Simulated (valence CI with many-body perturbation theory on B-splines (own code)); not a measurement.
The numbers below are computed, except where a source is named.
## Hyperfine factors and g values of Cf²⁵⁺

Method: relativistic CI+MBPT: five valence electrons over a frozen Dirac-Fock core [Xe] 4f14, radial functions for each j: 7 s, 7 p, 8 d, 6 f, 4 g, 1 h, with the one-electron correlation potential Σ1, the two-electron term Σ2, the three-electron term Σ3, Breit, model QED; selected CI, second order for the rest (own B-spline code, finite nucleus).

No measured levels were compared; by estimate terms of the open shell hold to 2 to 4 % of their energy, and close levels can change places. Only levels of the ground parity were solved; by the run's estimate the other parity begins above the list, which can be wrong where configurations are misplaced.

A/g_I is the dipole constant over the nuclear g factor μ/I (μ in nuclear magnetons, uniformly magnetised nucleus), B/Q the quadrupole constant per barn. Both hold the static response of the core; the bare values leave it out. Large factors of s and p1/2 electrons are usually good to 5 to 10 %; those of open d and f shells near neutrality can be off by tens of per cent, and small factors of p3/2, d and f electrons come from cancelling terms and can be off by a factor of two or in sign, in half-filled shells by more. B is blank for J = 1/2, where it vanishes, and for nearly pure S terms. Energies count from the lowest level.

Levels are named by their leading jj configuration (3d3/2^4 stands for four electrons in 3d with j = 3/2), which in mixed levels can hold well under half, so a name can repeat and another be missing. Letters in brackets count levels of one name in rising energy.

```csv
Level,E (eV),g,A/g_I (MHz),A/g_I bare,B/Q (MHz/b),B/Q bare
(5d3/2^4 5d5/2) J=5/2,0.000,1.301,3480,5720,12400,10900
(5d3/2^3 5d5/2^2) J=5/2 [a],12.616,1.345,963,3170,4430,3820
(5d3/2^3 5d5/2^2) J=7/2 [a],15.563,1.172,5580,6790,16000,14500
(5d3/2^3 5d5/2^2) J=3/2 [a],15.908,1.164,7450,8970,12000,10900
(5d3/2^3 5d5/2^2) J=11/2,16.288,1.109,8090,9110,-2130,-2350
(5d3/2^3 5d5/2^2) J=9/2,17.274,1.141,6910,8060,14700,13300
(5d3/2^3 5d5/2^2) J=5/2 [b],18.008,1.133,7340,8470,-657,-497
(5d3/2^3 5d5/2^2) J=1/2,18.730,1.776,-9690,-4890,,
(5d3/2^3 5d5/2^2) J=7/2 [b],19.125,1.073,9250,10100,-17300,-15800
(5d3/2^3 5d5/2^2) J=3/2 [b],23.057,0.795,16800,16100,-15800,-14400
(5d3/2^2 5d5/2^3) J=5/2 [a],28.039,1.314,567,2340,796,721
(5d3/2^2 5d5/2^3) J=7/2 [a],30.114,1.217,4390,5870,-616,-565
(5d3/2^2 5d5/2^3) J=11/2,30.609,1.095,8040,8890,220,213
(5d3/2^2 5d5/2^3) J=9/2 [a],30.927,1.149,6490,7620,-1620,-1480
(5d3/2^2 5d5/2^3) J=1/2 [a],31.618,0.478,27900,25900,,
(5d3/2^2 5d5/2^3) J=13/2,32.159,1.075,8820,9590,-26.2,-4.62
(5d3/2^2 5d5/2^3) J=3/2 [a],32.269,1.176,6090,7440,112,47.4
(5d3/2^2 5d5/2^3) J=5/2 [b],32.463,1.019,10400,10800,-1770,-1540
(5d3/2^2 5d5/2^3) J=9/2 [b],34.087,1.111,7680,8630,525,489
(5d3/2^2 5d5/2^3) J=7/2 [b],34.474,0.990,11500,11800,-538,-452
(5d3/2^2 5d5/2^3) J=5/2 [c],34.749,1.054,9320,9970,1460,1260
(5d3/2^2 5d5/2^3) J=3/2 [b],34.948,0.863,15100,14700,1260,1200
(5d3/2^2 5d5/2^3) J=1/2 [b],36.280,1.769,-11200,-6790,,
(5d3/2^2 5d5/2^3) J=7/2 [c],36.563,1.039,10000,10700,417,355
(5d3/2^2 5d5/2^3) J=9/2 [c],38.548,1.107,7810,8740,4540,4240
(5d3/2^2 5d5/2^3) J=3/2 [c],41.747,1.189,5450,6840,-3650,-3350
(5d3/2^2 5d5/2^3) J=5/2 [d],42.721,1.198,5330,6780,3140,2950
(5d3/2 5d5/2^4) J=5/2 [a],46.019,1.230,2630,3880,-5130,-4490
(5d3/2 5d5/2^4) J=7/2 [a],48.187,1.191,5250,6590,-17700,-16100
(5d3/2 5d5/2^4) J=3/2 [a],48.787,0.998,9750,9830,-12600,-11400
(5d3/2 5d5/2^4) J=11/2,48.959,1.076,8550,9290,1900,2160
(5d3/2 5d5/2^4) J=9/2,50.342,1.119,7250,8190,-18100,-16400
(5d3/2 5d5/2^4) J=5/2 [b],51.372,1.114,7430,8370,2590,2330
(5d3/2 5d5/2^4) J=7/2 [b],52.073,1.016,10200,10600,19900,18100
(5d3/2 5d5/2^4) J=1/2,53.621,1.304,-3740,-3000,,
(5d3/2 5d5/2^4) J=3/2 [b],57.599,0.864,16000,15900,18700,17000
(5d5/2^5) J=5/2,66.001,1.158,5450,6470,-17400,-15600
```

Run time: the run behind this needed 6.6 min of wall time on one thread of Arm Neoverse V1. The host was shared with other jobs, which can slow a run.
